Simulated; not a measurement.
Fl, 114 electrons, occupied as [Rn] 5f14 6d10 7s2 7p1 7d1 (a chosen configuration; the ground configuration is not known). All-electron calculation, scalar-relativistic Kohn-Sham, PBEsol, spin-unpolarised, spherical densities, point nucleus. Program: a radial shooting solver on a logarithmic mesh with Libxc functionals.

Local quantities along the radius. ELF = 1/(1 + alpha^2) is the electron localisation function; alpha = (tau - tau_W)/tau_unif compares the Pauli kinetic energy density with that of the uniform gas. tau is taken from the large components.

| r (bohr) | ELF | alpha |
|---|---|---|
| 0.001276 | 1.000 | 0.02153 |
| 0.001814 | 0.999 | 0.03286 |
| 0.0026 | 0.997 | 0.05565 |
| 0.003697 | 0.989 | 0.1052 |
| 0.005257 | 0.950 | 0.2301 |
| 0.007535 | 0.750 | 0.5766 |
| 0.01071 | 0.397 | 1.231 |
| 0.01523 | 0.371 | 1.302 |
| 0.02184 | 0.659 | 0.7186 |
| 0.03105 | 0.749 | 0.5788 |
| 0.0445 | 0.460 | 1.084 |
| 0.06328 | 0.420 | 1.176 |
| 0.08998 | 0.693 | 0.6651 |
| 0.129 | 0.406 | 1.209 |
| 0.1834 | 0.549 | 0.9058 |
| 0.2607 | 0.642 | 0.7472 |
| 0.3737 | 0.314 | 1.478 |
| 0.5314 | 0.649 | 0.7347 |
| 0.7556 | 0.454 | 1.096 |
| 1.083 | 0.528 | 0.9461 |
| 1.54 | 0.551 | 0.9036 |
| 2.19 | 0.445 | 1.117 |
| 3.139 | 0.194 | 2.037 |
| 4.463 | 0.029 | 5.764 |
| 6.346 | 0.013 | 8.742 |
| 9.096 | 0.029 | 5.761 |
| 12.93 | 0.020 | 7.010 |
| 18.39 | 0.002 | 20.19 |
| 26.36 | 0.000 | 156.0 |

On this mesh the ELF has minima near r = 0.013, 0.053, 0.15, 0.37, 0.91 bohr, which separate the shells, and maxima near 0.031 (0.75), 0.090 (0.69), 0.22 (0.69), 0.53 (0.65), 1.3 (0.57).

Timing: the calculation behind this needed 0.35 s (wall time) on one thread (processor not recorded).
